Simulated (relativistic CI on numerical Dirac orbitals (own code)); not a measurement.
# Charge states of astatine

Computed by Dirac-Coulomb-Breit CI, orbitals from a KLI potential per configuration, model QED, valence Slater integrals scaled by 0.9 (own radial code, finite nucleus).

Each species is treated in one configuration, given outside its closed core. Radial values are for the open shell of highest l, unscaled and averaged over j; ζ includes the Breit term. Labels give the leading LS character, summed over repeated terms.

```csv
Ion,Configuration,Its lowest level,LS weight (%),g_J,g√(J(J+1)),F² (cm⁻¹),F⁴ (cm⁻¹),⟨r⟩ (bohr),⟨r²⟩ (bohr²)
At48+,4d,²D3/2,100,0.793,1.54,,,0.3392,0.1317
At49+,3d¹⁰4s²4p⁶,¹S0,100,,0.00,,,,
At50+,3d¹⁰4s²4p⁵,²P°3/2,100,1.327,2.57,,,0.3375,0.1293
At51+,3d¹⁰4s²4p⁴,³P2,68,1.335,3.27,300700,,0.3359,0.1281
At52+,3d¹⁰4s²4p³,J = 3/2 (mixed),48,1.345,2.60,302000,,0.3344,0.1269
At53+,3d¹⁰4s²4p²,³P0,69,,0.00,303200,,0.3328,0.1257
At54+,3d¹⁰4s²4p,²P°1/2,100,0.656,0.57,,,0.3313,0.1246
At55+,3d¹⁰4s²,¹S0,100,,0.00,,,,
At56+,3d¹⁰4s,²S1/2,100,1.992,1.72,,,0.3191,0.1148
At57+,3d¹⁰,¹S0,100,,0.00,,,,
At58+,3d⁹,²D5/2,100,1.185,3.51,,,0.1466,0.02496
At59+,3d⁸,³F4,84,1.196,5.35,700000,451800,0.1457,0.02462
At60+,3d⁷,⁴F9/2,54,1.202,5.98,705200,455400,0.1447,0.02428
At61+,3d⁶,?,?,?,?,?,?,?,?
At62+,3d⁵,J = 5/2 (mixed),28,1.228,3.63,715700,462500,0.1429,0.02363
At63+,3d⁴,³P0,61,,0.00,720900,466000,0.142,0.02332
At64+,3d³,J = 3/2 (mixed),42,0.744,1.44,726100,469600,0.1411,0.02301
At65+,3d²,³F2,71,0.765,1.87,731200,473100,0.1402,0.02271
At66+,3d,²D3/2,100,0.782,1.51,,,0.1393,0.02242
At67+,3s²3p⁶,¹S0,100,,0.00,,,,
At68+,3s²3p⁵,²P°3/2,100,1.315,2.55,,,0.1541,0.0276
At69+,3s²3p⁴,³P2,68,1.320,3.23,630500,,0.1534,0.02736
At70+,3s²3p³,J = 3/2 (mixed),49,1.326,2.57,633000,,0.1527,0.02713
At71+,3s²3p²,³P0,68,,0.00,635500,,0.1521,0.0269
```

**Question.** Fill in the row of At61+.

**Answer.** Its lowest level J = 4 (mixed); LS weight (%) 42; g_J 1.211; g√(J(J+1)) 5.42; F² (cm⁻¹) 710400; F⁴ (cm⁻¹) 458900; ⟨r⟩ (bohr) 0.1438; ⟨r²⟩ (bohr²) 0.02395.

Cost: 24 timed runs behind this needed 0.06 to 0.15 s of wall time each (median 0.08 s), on one thread (processor not recorded).
